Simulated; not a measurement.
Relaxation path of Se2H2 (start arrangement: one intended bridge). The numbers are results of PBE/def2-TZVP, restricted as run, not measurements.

```xyz
4

Se    -0.0873     0.0000    -1.8284
Se    -0.0873     0.0000     0.5716
H     -0.8423     0.0000     1.8853
H      1.0170     0.0000    -0.6284
```
Charge 0, spin multiplicity 1.

Energy above the end point at the optimiser's evaluations (trial steps that it rejected included):

```csv
evaluation,kcal/mol
1,64.15
2,43.68
3,23.94
4,11.12
5,2.79
6,0.20
7,0.00
8,0.00
9,0.00
```

Distances along the way (Å):

```
evaluation  Se2–H4
----------  ------
1             1.63
2             1.77
4             2.33
5             2.61
7             2.84
9             2.84
```

Outcome: the atoms rearrange to a network that is a trans-bent chain H–Se–Se–H; first-order saddle, 306i cm⁻¹ (C2h). The symmetry of the start probably held the run here. Following the imaginary mode down leads 5.16 kcal/mol lower, to a minimum (a twisted (dihedral 90°) chain H–Se–Se–H [SeH][SeH]; C2).
